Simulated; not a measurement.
Consider the formal exchange of groups at a C–O bond: `CO[Si]OC` + `C/N=C\[SiH3]` → `C/N=C(\C)[SiH3]` + `CO[Si]O`.

Gas-phase electronic energies from the program, PBE0-D4/def2-TZVP geometries. CBS: MP2 limit from def2 TZ/QZ plus the TZ coupled-cluster correction, frozen cores. Double bonds are as drawn, so ΔE can hold a change between cis and trans. Functionals use def2-TZVPP. B3LYP here is the variant with VWN-RPA as its local correlation; programs differ in this. One conformer a species, not always the lowest.

| level | ΔE (kcal/mol) | difference from CCSD(T)/CBS |
| --- | --- | --- |
| ωB97X-V | -19.3 | 1.3 |
| ωB97M-V | -19.9 | 0.7 |
| B2PLYP | -19.1 | 1.5 |
| PBE | -18.8 | 1.8 |
| r2SCAN | -19.7 | 0.9 |
| B3LYP | -17.7 | 2.9 |
| HF/def2-TZVPP | -17.5 | 3.1 |
| CCSD/def2-TZVPP | -19.9 | 0.7 |
| MP2/def2-QZVPP | -22.2 | -1.6 |
| CCSD/CBS(def2) | -20.4 | 0.2 |
| CCSD(T)/CBS | -20.6 | 0 |

Largest T1 diagnostic among the species: 0.014.

In def2-TZVPP, CCSD(T) changes the Hartree–Fock value by −2.6 kcal/mol (the triples alone add −0.2 kcal/mol) and MP2 changes it by −4.5 kcal/mol. From PBE to PBE0 (25 % exact exchange), in def2-TZVPP and without D4, ΔE moves by −0.9 kcal/mol.

CCSD(T)/CBS has its own doubt, a few kJ/mol and more with outer-core shells, so smaller differences from it don't rank the levels.

Wall-clock times of runs on species here (8 to 14 atoms): PBE0-D4/def2-TZVPP single point (4 runs), 2.2 to 3.8 s each; B97M-V/def2-TZVPP single point (3 runs), 6 to 15 s each; MP2/def2-QZVPP single point (4 runs), 15 to 43 s each; CCSD(T)/def2-TZVPP single point (4 runs), 39 s to 8.3 min each. They ran on 2 to 4 threads of Arm Neoverse V1 (where recorded). Some hosts were shared, so the times are rough. The program was a development build.
